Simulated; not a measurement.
Reaction (ligand exchange at a Ge–C bond): `C#[C][Ge]([CH3])([F])[F]` + NH₃ → `[CH3][Ge]([NH2])([F])[F]` + `C#C`

Computed with an electronic-structure code on PBE0-D4/def2-TZVP structures; ΔE is electronic, products minus reactants. CBS: MP2 limit from def2 TZ/QZ plus the TZ coupled-cluster correction, frozen cores. This one scheme is used for every species. Functionals use def2-TZVPP. B3LYP here is the variant with VWN-RPA as its local correlation; programs differ in this. For Ge outer-core shells are correlated without core-valence functions, which leaves a few kJ/mol of doubt a bond. Scalar relativity is left out up to krypton. Each species was taken in one conformer, which may not be the lowest.

```csv
level,ΔE (kJ/mol),difference from CCSD(T)/CBS
LDA (SPW92),-10.4,-3.6
PBE-D4,-3.8,3.0
revPBE-D4,-3.5,3.3
r2SCAN-D4,-6.2,0.6
B97M-V,-2.5,4.3
B3LYP-D4,-7.0,-0.2
ωB97X-V,-8.7,-1.9
BLYP,-6.2,0.6
r2SCAN,-6.5,0.3
PBE0,-5.6,1.2
r2SCANh,-7.0,-0.2
LC-ωPBE,-10.3,-3.5
MP2/def2-SVP,-8.5,-1.7
CCSD/def2-SVP,-10.3,-3.5
SCS-MP2/def2-QZVPP,-4.5,2.3
HF/CBS(def2),-10.4,-3.6
CCSD(T)/CBS,-6.8,0
```

What do rigid-rotor, harmonic-oscillator terms from PBE0-D4/def2-TZVP frequencies (298.15 K, 1 bar) make of the CCSD(T)/CBS value? (An estimate is asked.)

Computed: ΔZPE = -1.8 kJ/mol, ΔH = -10.1 kJ/mol, ΔS = -6 J/(mol·K), ΔG = -8.3 kJ/mol.

Largest T1 diagnostic among the species: 0.013.

From BLYP to BHLYP (50 % exact exchange), in def2-TZVPP and without D4, ΔE moves by −3.4 kJ/mol. In def2-TZVPP, CCSD(T) changes the Hartree–Fock value by +7.0 kJ/mol (the triples alone add +1.5 kJ/mol) and MP2 changes it by +8.2 kJ/mol. Leaving LDA and LC-ωPBE aside and taking each functional with its dispersion term where it has one, the values, not all of them listed here, spread over 7.9 kJ/mol, from CAM-B3LYP-D4 to B97M-V. LDA lies −6.1 kJ/mol from PBE without D4.

CCSD(T)/CBS has its own doubt, a few kJ/mol and more with outer-core shells, so smaller differences from it don't rank the levels.

Wall-clock times of runs on species here (4 to 10 atoms): revPBE-D4/def2-TZVPP single point (4 runs), 0.3 to 2 s each; CAM-B3LYP-D4/def2-TZVPP single point (4 runs), 0.4 to 3.9 s each; r2SCAN-D4/def2-TZVPP single point (4 runs), 0.65 to 5.5 s each; B97M-V/def2-TZVPP single point (4 runs), 0.85 to 10 s each; PBE0-D4/def2-TZVP relaxation (4 runs), 2.4 to 26 s each; CCSD(T)/def2-TZVPP single point (4 runs), 1.1 s to 5 min each. They ran on 2 to 4 threads of various AMD EPYC and Arm Neoverse processors (where recorded). Some hosts were shared, so the times are rough. The program was a development build.
